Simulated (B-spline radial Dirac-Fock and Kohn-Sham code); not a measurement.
X-ray form factors of lawrencium in several charge states

These are calculated numbers from an atomic code on a B-spline grid; the model is Dirac-Fock densities.

Configurations: Lr⁷⁵⁺ [Ar] 3d10; Lr⁷⁷⁺ [Ar] 3d8; Lr⁷⁹⁺ [Ar] 3d6; Lr⁸⁰⁺ [Ar] 3d5; Lr⁸¹⁺ [Ar] 3d4; Lr⁸²⁺ [Ar] 3d3. The first column is f₀ of Lr⁷⁵⁺, the others are differences from it.

| s (Å⁻¹) | Lr⁷⁵⁺ | Δ Lr⁷⁷⁺ | Δ Lr⁷⁹⁺ | Δ Lr⁸⁰⁺ | Δ Lr⁸¹⁺ | Δ Lr⁸²⁺ |
| --- | --- | --- | --- | --- | --- | --- |
| 0 | 28.000 | -2.000 | -4.000 | -5.000 | -6.000 | -7.000 |
| 0.1 | 27.976 | -1.997 | -3.995 | -4.994 | -5.992 | -6.991 |
| 0.2 | 27.905 | -1.989 | -3.979 | -4.974 | -5.969 | -6.965 |
| 0.3 | 27.788 | -1.976 | -3.953 | -4.942 | -5.931 | -6.921 |
| 0.4 | 27.624 | -1.958 | -3.917 | -4.898 | -5.878 | -6.860 |
| 0.5 | 27.416 | -1.934 | -3.871 | -4.841 | -5.811 | -6.782 |
| 0.7 | 26.871 | -1.874 | -3.752 | -4.693 | -5.635 | -6.579 |
| 0.9 | 26.167 | -1.795 | -3.599 | -4.503 | -5.410 | -6.318 |
| 1.1 | 25.322 | -1.702 | -3.416 | -4.276 | -5.140 | -6.006 |
| 1.4 | 23.837 | -1.540 | -3.097 | -3.882 | -4.670 | -5.463 |
